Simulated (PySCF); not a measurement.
# A computed series [M(H2O)]3+

Computed with PySCF 2.14.0, PBE0, def2-SVP on the ligands, density fitting, scalar-relativistic core potentials, no spin-orbit coupling, vacuum. Each member is relaxed from one template within its symmetry. Distances are means of the shortest metal–ligand contacts, charges and spins Mulliken's; removal energies are rigid, with the ligand's formal charge and no counterpoise, so too large; for an anion taken off a cation in vacuum most of it is the attraction of opposite charges, and multiply charged cations can part far more cheaply with an electron moved from ligand to metal. lcecp potentials hold a fixed number of 4f electrons in the core, out of states, spins and gaps.

```tsv
metal	basis on the metal	state	point group	M–H2O (Å)	charge on M (e)	spin on M (e)	removal of one H2O (eV)	strongest infrared band, degenerate modes summed (cm⁻¹)	unstable modes (below −25 cm⁻¹)
Y	def2-SVP with ECP28	singlet	C2v	2.136	2.49	0.00	5.51	3366	0
Ce	lcecp-1-SVP with ECP47	singlet + 4f1 in core	C2v	2.306	2.61	–	4.57	3447	0
Pm	lcecp-1-SVP with ECP50	singlet + 4f4 in core	C2v	2.247	2.58	–	4.85	3419	0
Gd	lcecp-1-SVP with ECP53	singlet + 4f7 in core	C2v	2.200	2.56	–	5.09	3399	0
Ho	lcecp-1-SVP with ECP56	singlet + 4f10 in core	C2v	2.157	2.54	–	5.32	3380	0
Tl	def2-SVP with ECP60	singlet	Cs	2.274	2.15	0.00	8.80	3030	0
Cm	Stuttgart RSC 1997 with ECP60	octet	C2v	2.222	2.58	7.00	5.11	3397	0
```

Question: A further member has state singlet + 4f13 in core, point group C2v, M–H2O (Å) 2.120, charge on M (e) 2.53, removal of one H2O (eV) 5.53, strongest infrared band, degenerate modes summed (cm⁻¹) 3363, unstable modes (below −25 cm⁻¹) 0. Which metal is it?

Answer: Yb, lcecp-1-SVP with ECP59. Other answers can fit too; this one was computed.

From Ce to Yb the M–H2O distance shrinks by 0.19 Å, the lanthanide contraction, and the energy to remove one H2O rises by 0.96 eV.

Moved off a saddle point of the template and relaxed again: Tl. One start shape was tried for each, so a minimum needn't be the lowest isomer. Open shells may have lower solutions than those found.

Time and hardware: 32 timed runs behind this (inputs of 4 atoms) needed 0.1 to 44 s of wall time each (median 5 s), on 2 to 4 threads of various Arm Neoverse and Intel Xeon processors. The hosts were shared, so the times are rough.
